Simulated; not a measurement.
Isolated molecules relaxed with PBE0-D4/def2-TZVP; ΔE leaves out vibrations. CCSD(T)/CBS adds triple-zeta CCSD(T) − MP2 to the extrapolated MP2 energy (def2 sets, frozen cores). This one scheme is used for every species. Functionals use def2-TZVPP. B3LYP here is the variant with VWN-RPA as its local correlation; programs differ in this. For Ga outer-core shells are correlated without core-valence functions, which leaves a few kJ/mol of doubt a bond. Scalar relativity is left out up to krypton. Each species was taken in one conformer, which may not be the lowest.

`C[O][Ga]([CH3])[SH]` + SiH₄ → `[CH3][Ga]([SiH3])[SH]` + CH₃OH  (formal exchange of groups at a Ga–O bond)

```json
{"level": "PBE-D4", "ΔE (kJ/mol)": "26.7", "difference from CCSD(T)/CBS": "-14.6"}
{"level": "B3LYP-D4", "ΔE (kJ/mol)": "40.9", "difference from CCSD(T)/CBS": "-0.4"}
{"level": "B2PLYP", "ΔE (kJ/mol)": "46.9", "difference from CCSD(T)/CBS": "5.6"}
{"level": "B3LYP", "ΔE (kJ/mol)": "40.5", "difference from CCSD(T)/CBS": "-0.8"}
{"level": "MP2/def2-TZVPP", "ΔE (kJ/mol)": "51.1", "difference from CCSD(T)/CBS": "9.8"}
{"level": "SCS-MP2/def2-TZVPP", "ΔE (kJ/mol)": "54.1", "difference from CCSD(T)/CBS": "12.8"}
{"level": "MP2/def2-QZVPP", "ΔE (kJ/mol)": "48.9", "difference from CCSD(T)/CBS": "7.6"}
{"level": "SCS-MP2/def2-QZVPP", "ΔE (kJ/mol)": "52.1", "difference from CCSD(T)/CBS": "10.8"}
{"level": "HF/CBS(def2)", "ΔE (kJ/mol)": "55.0", "difference from CCSD(T)/CBS": "13.7"}
{"level": "MP2/CBS(def2)", "ΔE (kJ/mol)": "46.7", "difference from CCSD(T)/CBS": "5.4"}
{"level": "CCSD(T)/CBS", "ΔE (kJ/mol)": "41.3", "difference from CCSD(T)/CBS": "0"}
```

Largest T1 diagnostic among the species: 0.013.

CCSD(T)/CBS has its own doubt, a few kJ/mol and more with outer-core shells, so smaller differences from it don't rank the levels.

Wall-clock times of runs on species here (5 to 12 atoms): PBE-D4/def2-TZVPP single point (4 runs), 0.6 to 16 s each on 2 to 4 threads, plus one NVIDIA H100 GPU for one of the runs; CCSD(T)/def2-QZVPP single point (3 runs), 12 s to 5.4 min each on 2 threads, plus one NVIDIA H100 GPU for one of the runs. The processor was Arm Neoverse V2 (where recorded). Some hosts and some GPUs were shared, and the program was a development build.
